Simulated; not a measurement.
Po LXXX, 5 electrons, occupied as [He] 2s2 2p1 (the NIST ground configuration). Calculated with a radial shooting solver on a logarithmic mesh with Libxc functionals: Dirac Kohn-Sham, relativistic LDA (MacDonald-Vosko exchange, VWN5 correlation), spin-unpolarised, spherical densities, finite nucleus; open shells fill j = l - 1/2 first; Fermi nuclear charge, rms radius 5.5628 fm.

Normalised radial functions P(r) = r R(r) (large component), r in bohr:

```
   r/bohr * 2s1/2, o 2p1/2, + 2p3/2 (the largest magnitude, 4.14, reaches the edge; | marks zero, & curves that meet)
 0.001384                             +o      *
 0.001676                             +o       *
 0.002015                             + o       *
 0.002422                             |+o        *
 0.002935                             |+ o        *
 0.003528                             |+ o         *
 0.004274                             | + o         *
 0.005138                             | +  o        *
 0.006176                             |  +  o        *
 0.007483                             |   +  o      *
 0.008995                             |    +   o    *
   0.0109                             |      +   o*
   0.0131                             |        &    o
  0.01575                             |     *     +   o
  0.01908                             *              +   o
  0.02293                        *    |                 +   o
  0.02779                 *           |                    +   o
   0.0334           *                 |                       + o
  0.04015      *                      |                        + o
  0.04865   *                         |                         &
  0.05848   *                         |                       o+
  0.07085     *                       |                  o  +
  0.08517          *                  |             o  +
   0.1024                *            |         o +
    0.124                     *       |    o +
   0.1491                         *   |  o+
   0.1807                            *|o+
   0.2172                             &
```

2s1/2: eigenvalue -25405 eV, 1 radial node at r = 0.0194 bohr, <r> = 0.0626 bohr, 90 % of the charge inside 0.0981 bohr. 2p1/2: eigenvalue -25122 eV, 0 radial nodes, <r> = 0.0509 bohr, 90 % of the charge inside 0.0848 bohr. 2p3/2 (empty): eigenvalue -22455 eV, 0 radial nodes, <r> = 0.0593 bohr, 90 % of the charge inside 0.0956 bohr.

Time and hardware: the calculation behind this took 0.03 s of wall time on one thread (processor not recorded).
